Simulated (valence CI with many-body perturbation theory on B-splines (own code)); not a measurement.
## Ra LXVI: what the settings do

Computed by configuration interaction combined with many-body perturbation theory (CI+MBPT): five valence electrons over a frozen Dirac-Fock core [Ar], radial functions for each j: 6 s, 6 p, 5 d, 5 f, 1 g, with the one-electron correlation potential Σ1, the two-electron term Σ2, the three-electron term Σ3, Breit, model QED; selected CI, second order for the rest, scaled by the run's own slope (own B-spline code, finite nucleus).

No measured spectrum was set against this ion. As an estimate, large intervals hold to a few tenths of a per cent, small ones and those within an open d or f shell to about a per cent. Among the levels kept, up to 270 cm⁻¹ of a level comes from second order outside the variational space, and about a tenth of that is noise between levels of different J, which matters for small intervals. The list stops below the first excitations out of the core. Only levels of the ground parity were solved; by the run's estimate the other parity begins above the list, which can be wrong where configurations are misplaced.

The reference run has the lowest level (3d3/2^4 3d5/2) J=5/2 and an ionisation energy of 7383.32 eV. Its largest variational space holds 10000 state functions.

Levels are named by their leading jj configuration (3d3/2^4 stands for four electrons in 3d with j = 3/2), which in mixed levels can hold well under half, so a name can repeat and another be missing. Letters in brackets count levels of one name in rising energy.

Changed runs:
A. highest l with Σ1, explicit Σ2 and valence Breit (higher l get mean screening factors) 3 → 0
B. scale of Σ1 1 → 0; factor on the speed of light 1 → 10; QED terms on → off
C. orbitals per symmetry with explicit Σ2 and valence Breit (the others get mean screening factors) 5 → 1; box radius (bohr) 1.7365 → 3.5
D. cutoff of virtual states (hartree) 15488 → 272.22 (bad on purpose)

Excitation energies of the reference run in cm⁻¹, and shifts in cm⁻¹:

```
                      Level  Reference       A      C      D
(3d3/2^3 3d5/2^2) J=5/2 [a]    1177780  -12680    -87   -869
(3d3/2^3 3d5/2^2) J=7/2 [a]    1286020    +104    -45   -495
   (3d3/2^3 3d5/2^2) J=11/2    1291040  +18868   -173   -358
(3d3/2^3 3d5/2^2) J=3/2 [a]    1311770  -11522   +168   -610
    (3d3/2^3 3d5/2^2) J=9/2    1356320   +9221    -71   -246
(3d3/2^3 3d5/2^2) J=5/2 [b]    1401560   +3207    -88   -368
(3d3/2^3 3d5/2^2) J=7/2 [b]    1442060   +4041    +79   -131
    (3d3/2^3 3d5/2^2) J=1/2    1456290   -5026   +113   -302
(3d3/2^3 3d5/2^2) J=3/2 [b]    1640780   -8625   +746   -150
    (3d3/2^2 3d5/2^3) J=5/2    2452120  -22684   +159  -1525
   (3d3/2^2 3d5/2^3) J=11/2    2536880   +7794    -53  -1070
    (3d3/2^2 3d5/2^3) J=7/2    2541470   -9562    +41  -1202
     Ionisation energy (eV)    7383.32   +2.01  +0.20  -0.76
```

Run B ends with another lowest level, (3d3/2^2 3d5/2^3) J=5/2, and an ionisation energy of 7428.91 eV.

Timing: 5 timed runs behind this took 16 to 28 s of wall time each (median 21 s), on one thread of AMD EPYC 7R43 (Zen 3). The hosts were shared with other jobs, which can slow a run.
